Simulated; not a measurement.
`CCB(S)Cl` and `CCB(Cl)Cl` differ in one atom or group.

PBE0-D4/def2-TZVP geometries, multiplicity 1. Each molecule was computed in one conformer, which needn't be the lowest.

| property | `CCB(S)Cl` |
| --- | --- |
| LUMO energy (PBE0/def2-TZVPP) / eV | -0.87 |
| HOMO–LUMO gap (B3LYP/def2-TZVPP) / eV | 6.73 |
| HOMO–LUMO gap (ωB97M-V/def2-TZVPP) / eV | 11.36 |
| HOMO–LUMO gap (PBE/def2-TZVPP) / eV | 5.03 |
| size of the dipole moment (PBE/def2-TZVPP) / D | 1.97 |
| LUMO energy (ωB97M-V/def2-TZVPP) / eV | 1.17 |

Problem. What does the change do to each property? (Estimate.)

Solution. The calculation gave: 
```
                                      property  `CCB(Cl)Cl`  shift
            LUMO energy (PBE0/def2-TZVPP) / eV        -1.17  -0.30
         HOMO–LUMO gap (B3LYP/def2-TZVPP) / eV         7.26   0.53
       HOMO–LUMO gap (ωB97M-V/def2-TZVPP) / eV        12.06   0.70
           HOMO–LUMO gap (PBE/def2-TZVPP) / eV         5.33   0.30
size of the dipole moment (PBE/def2-TZVPP) / D         1.40  -0.57
         LUMO energy (ωB97M-V/def2-TZVPP) / eV         0.93  -0.24
```

With PBE0 the HOMO falls by 0.84 eV and the LUMO falls by 0.30 eV, so the gap widens by about 0.54 eV. PBE moves the HOMO by -0.64 eV and ωB97M-V by -0.94 eV. The zero-point energy changes by -23.7 kJ/mol with -3 modes. Dipoles are sizes alone; their direction can turn.

B3LYP here is the variant with VWN-RPA as its local correlation; programs differ in this.

Positive LUMOs are unbound, so they and the gaps depend on the basis.

Wall-clock times of runs on species here (10 to 11 atoms): PBE0-D4/def2-TZVPP single point (2 runs), 3.2 to 3.6 s each; B97M-V/def2-TZVPP single point (2 runs), 8.5 to 11 s each; wB97M-V/def2-TZVPP single point (2 runs), 12 to 13 s each; PBE0-D4/def2-TZVP relaxation (2 runs), 32 to 33 s each; PBE0-D4/def2-TZVP vibrational analysis (2 runs), 2.4 to 2.8 min each. They ran on 4 threads of Arm Neoverse V1. The hosts were shared, so the times are rough. The program was a development build.
